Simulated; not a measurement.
Values are calculated unless marked as measured or tabulated.
Spin polarisation of the 5f10 shell in neutral californium. Start: [Rn] 5f(up 5, down 5) 7s2; electrons of 5f are moved from spin down to spin up, other shells keep equal spins. Level of theory: scalar-relativistic Kohn-Sham, BLYP, spin-polarised, spherical densities, point nucleus (a radial shooting solver on a logarithmic mesh with Libxc functionals).

\begin{tabular}{lrrrrrr}
moment (Bohr magnetons) & E - E(0) (eV) & e(5f up) (eV) & e(5f down) (eV) & 7s down minus up (eV) & 6p down minus up (eV) & 6s down minus up (eV) \\ \hline
0 & 0.000 & -3.823 & -3.823 & 0.000 & 0.000 & 0.000 \\
1 & -0.136 & -4.086 & -3.543 & 0.041 & 0.354 & 0.511 \\
2 & -0.543 & -4.330 & -3.245 & 0.082 & 0.707 & 1.021 \\
3 & -1.221 & -4.555 & -2.930 & 0.123 & 1.059 & 1.529 \\
4 & -2.167 & -4.759 & -2.599 & 0.165 & 1.409 & 2.035 \\
\end{tabular}

At moment 4 the spin-polarisation energy is -2.167 eV and the 5f exchange splitting 2.160 eV, that is 0.540 eV per Bohr magneton; E = -I m^2/4 would give I = 0.542 eV.

Cost: 5 timed runs behind this took 0.65 to 0.79 s of wall time each (median 0.67 s), on one thread (processor not recorded).
